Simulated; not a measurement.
The same path of ClGeH3O + ClH (8 atoms, charge 0, multiplicity 1) was run 3 times with different band settings. Lost on the way: Ge1–O2, Cl7–H8. Made: Ge1–Cl7, O2–H8.

Level of theory: RKS BHLYP/def2-SVP.

Relaxed end points:

```xyz
8
Properties=species:S:1:pos:R:3
Ge -0.238 0.153 -0.116
O -0.229 -0.340 1.589
H -1.060 -0.272 2.057
H 1.121 -0.254 -0.650
H -0.595 1.630 -0.226
Cl -1.783 -0.961 -1.123
Cl 1.970 -2.513 1.986
H 1.022 -1.631 2.018
```

```xyz
8
Properties=species:S:1:pos:R:3
Ge 0.508 -0.237 -0.406
O -0.682 -0.321 2.511
H -1.410 -0.806 2.122
H 1.085 -0.185 -1.814
H 0.399 1.090 0.311
Cl -1.441 -1.150 -0.590
Cl 1.773 -1.588 0.710
H -0.024 -0.991 2.690
```

Common settings: movable images 7; climbing image yes; spring 5.0 eV/Å²; optimiser quadratic models (default); force threshold 0.05 eV/Å; end points relaxed.

| run | start path | iteration limit |
| --- | --- | --- |
| 1 | through a guess of the saddle point | 59 |
| 2 | straight line | 60 |
| 3 | straight line | 60 |

Task: What does each run give, and how far can it be trusted?

Result: Run 1: converged after 18 iterations, highest image 0.909 eV above the first end. A vibrational analysis at the climbing image gives one clearly imaginary mode, 220i cm⁻¹: a first-order saddle point. Another band between the same ends, with other settings, climbed to 0.56 eV only, so this may not be the lowest route.
Run 2: converged after 21 iterations, highest image 0.562 eV above the first end. The order of the stationary point at the top wasn't checked.
Run 3: converged after 21 iterations, highest image 0.562 eV above the first end. The order of the stationary point at the top wasn't checked.
The orbitals stay closed-shell, which can raise the energy where a bond breaks towards radicals; this wasn't checked here.

Wall time of the runs: BHLYP/def2-SVP relaxation (2 runs, 8 atoms), 27 to 52 s each; BHLYP/def2-SVP vibrational analysis, 96 s; BHLYP/def2-SVP path search (3 runs, 8 atoms), 6.6 to 7.7 min each. They ran on 2 threads of Arm Neoverse V1. Launch command: `dft run input.yaml --threads 2 --pin off --max-ram 3072MiB --backend cpu --events-out ev --progress --plain --runs-dir out`. Each time covers all that its run computed. The hosts were shared with other jobs. The program was a development build.
